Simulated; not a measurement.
Species: the lithium ion Li2+. Configuration: 1s1. Method: non-relativistic Kohn-Sham, LDA (Slater exchange, Perdew-Zunger correlation), spin-unpolarised, spherical densities, point nucleus; without spin polarisation the odd electron is poorly described; computed with a radial shooting solver on a logarithmic mesh with Libxc functionals.

Normalised radial functions P(r) = r R(r), r in bohr:

r,1s,2s
0.0301,0.2773,0.0865
0.03314,0.3025,0.0944
0.03677,0.3320,0.1035
0.04047,0.3614,0.1127
0.04455,0.3930,0.1225
0.04904,0.4268,0.1330
0.05398,0.4629,0.1441
0.0599,0.5047,0.1570
0.06593,0.5455,0.1696
0.07258,0.5887,0.1828
0.07989,0.6340,0.1966
0.08864,0.6852,0.2122
0.09758,0.7344,0.2270
0.1074,0.7849,0.2420
0.1182,0.8365,0.2572
0.1301,0.8886,0.2723
0.1444,0.9449,0.2881
0.159,0.9960,0.3020
0.175,1.0453,0.3148
0.1926,1.0919,0.3260
0.212,1.1346,0.3351
0.2352,1.1752,0.3419
0.259,1.2061,0.3447
0.285,1.2292,0.3433
0.3138,1.2434,0.3371
0.3454,1.2473,0.3252
0.3832,1.2388,0.3051
0.4218,1.2182,0.2790
0.4643,1.1849,0.2451
0.5111,1.1387,0.2027
0.5626,1.0798,0.1518
0.6243,1.0029,0.0869
0.6872,0.9213,0.0183
0.7564,0.8315,-0.0575
0.8327,0.7360,-0.1394
0.9166,0.6378,-0.2254
1.017,0.5318,-0.3203
1.119,0.4377,-0.4063
1.232,0.3502,-0.4873
1.356,0.2715,-0.5595
1.493,0.2034,-0.6195
1.657,0.1425,-0.6666
1.824,0.0983,-0.6909
2.007,0.0647,-0.6951
2.21,0.0405,-0.6787
2.452,0.0230,-0.6390
2.699,0.0127,-0.5849
2.971,0.0066,-0.5177
3.27,0.0032,-0.4423
3.6,0.0014,-0.3638
3.994,0.0005,-0.2811
4.397,0.0002,-0.2115
4.84,0.0001,-0.1516
5.327,0.0000,-0.1030
5.864,0.0000,-0.0661
6.507,0.0000,-0.0380
7.163,0.0000,-0.0212
7.884,0.0000,-0.0109

1s: eigenvalue -97.419 eV, 0 radial nodes, <r> = 0.520 bohr, 90 % of the charge inside 0.929 bohr. 2s (empty): eigenvalue -18.202 eV, 1 radial node at r = 0.704 bohr, <r> = 2.31 bohr, 90 % of the charge inside 3.56 bohr.

The calculation behind this took 0.02 s of wall time on one thread (processor not recorded).
